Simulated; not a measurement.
Species: the samarium ion Sm0.5+. Configuration: [Xe] 4f6.5 6s1 (fractional occupations, a model configuration).

Method: scalar-relativistic Kohn-Sham, r2SCAN, spin-unpolarised, spherical densities, finite nucleus; meta-GGA in the generalised Kohn-Sham scheme; Fermi nuclear charge, rms radius 5.0819 fm; computed with a radial shooting solver on a logarithmic mesh with Libxc functionals.

Energy parts (eV):
| part | energy |
|---|---|
| total | -283746.72 |
| kinetic | 303286.37 |
| electron-nucleus | -690722.75 |
| Hartree | 110105.85 |
| exchange-correlation | -6416.19 |

Orbitals (lengths in bohr, moments of r in powers of bohr; r(max) is where P^2 peaks):
| orbital | occ. | eigenvalue (eV) | r(max) |
|---|---|---|---|
| 1s | 2 | -46745.28 | 0.01449 |
| 2s | 2 | -7659.291 | 0.08211 |
| 2p | 6 | -6829.105 | 0.06636 |
| 3s | 2 | -1685.429 | 0.2333 |
| 3p | 6 | -1424.489 | 0.2288 |
| 3d | 10 | -1071.337 | 0.1879 |
| 4s | 2 | -338.2145 | 0.5396 |
| 4p | 6 | -252.0670 | 0.5630 |
| 4d | 10 | -130.7665 | 0.5878 |
| 5s | 2 | -45.2642 | 1.269 |
| 5p | 6 | -25.0672 | 1.444 |
| 6s | 1 | -5.2383 | 3.801 |
| 4f | 6.5 | -2.2081 | 0.6164 |

The highest occupied level is 4f at -2.208 eV. The electron density at the nucleus is 5.565e+05 e/bohr^3 (large components only).

The calculation behind this took 0.3 s of wall time on one thread (processor not recorded).
